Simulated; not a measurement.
CH₇FO₂Si₂ (`O[SiH2]C[SiH](O)F`). Total charge 0; spin multiplicity 1. Geometry: relaxed with PBE0-D4/def2-TZVP. It is one conformer, not always the lowest.

```xyz
13

O    -1.579    1.694    0.365
Si    0.054    1.520    0.337
C     0.566    0.179   -0.866
Si   -0.034   -1.494   -0.355
O     0.715   -2.037    0.987
F    -1.610   -1.317   -0.061
H    -2.091    0.882    0.387
H     0.585    1.137    1.683
H     0.610    2.843   -0.030
H     0.170    0.430   -1.856
H     1.659    0.155   -0.942
H     0.093   -2.567   -1.359
H     0.862   -1.424    1.710
```

Q: What is the dipole moment at r2SCAN/def2-TZVPP? (An estimate is asked.)

A: The calculation gave: 1.45 D, with components (1.39, 0.01, -0.42) D in this frame, pointing from negative to positive charge.

Q: And with PBE, B3LYP, ωB97M-V? (Estimate.)

A: Computed: PBE 1.41 D, B3LYP 1.53 D, ωB97M-V 1.50 D.

Q: Give the Mulliken charges with r2SCAN, B3LYP, ωB97M-V in def2-TZVPP. (Best estimate.)

A: The calculation gave: 
| atom | r2SCAN | B3LYP | ωB97M-V |
| --- | --- | --- | --- |
| O1 | -0.42 | -0.40 | -0.39 |
| Si2 | 0.53 | 0.51 | 0.44 |
| C3 | -0.37 | -0.37 | -0.48 |
| Si4 | 0.72 | 0.71 | 0.66 |
| O5 | -0.41 | -0.38 | -0.37 |
| F6 | -0.34 | -0.35 | -0.33 |
| H7 | 0.21 | 0.19 | 0.19 |
| H8 | -0.13 | -0.13 | -0.09 |
| H9 | -0.08 | -0.08 | -0.04 |
| H10 | 0.10 | 0.11 | 0.14 |
| H11 | 0.09 | 0.10 | 0.13 |
| H12 | -0.09 | -0.09 | -0.04 |
| H13 | 0.21 | 0.19 | 0.18 |

B3LYP here is the variant with VWN-RPA as its local correlation; programs differ in this.

Wall times of runs on this molecule (13 atoms): PBE0-D4/def2-TZVPP single point, 1.7 s; wB97M-V/def2-TZVPP single point, 3.1 s; PBE0-D4/def2-TZVP relaxation, 15 s. They ran on one NVIDIA H100 GPU, with 2 threads of AMD EPYC 7R13. The hosts and some GPUs were shared with other jobs. The program was a development build.
